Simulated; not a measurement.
Isomers of Ge₂C₂⁺ (doublet), relaxed with r2SCAN-D4/def2-SVP; total energies from the program at ωB97M-V/def2-TZVP.

```json
{"isomer": "A", "description": "point group D∞h; 2 × C–Ge 1.89 Å; 1 × C–C 1.26 Å", "energy (Eh)": "-4229.61226"}
{"isomer": "B", "description": "point group C2h; 4 × C–Ge 1.94 to 2.16 Å; 1 × C–C 1.33 Å", "energy (Eh)": "-4229.58419"}
```

The isomers come from a short search, and lower ones may exist.

Q: Work out the relative energies (1 Eh = 2625.5 kJ/mol) and the Boltzmann populations at 1200 K from electronic energies alone (R = 8.314 J/mol/K).

A: ΔE: A 0.0, B 73.7 kJ/mol. RT = 9.98 kJ/mol. Factors exp(−ΔE/RT): A 1, B 0.000621; sum 1.001. Populations: A 99.9 %, B 0.1 %. Zero-point energy, vibrational entropy and symmetry numbers are left out and can shift these; an error of 4 kJ/mol changes a ratio by a factor of 1.5. Over the other density-functional and correlated levels in def2 sets, the gap between A and B ranges from 85 to 119 kJ/mol.

Of two timed runs behind this (wB97M-V/def2-TZVP single point; inputs of 4 atoms), the shorter needed 13 s of wall time and the longer 72 s, on 4 threads of Arm Neoverse V1. The hosts were shared with other jobs. The program was a development build.
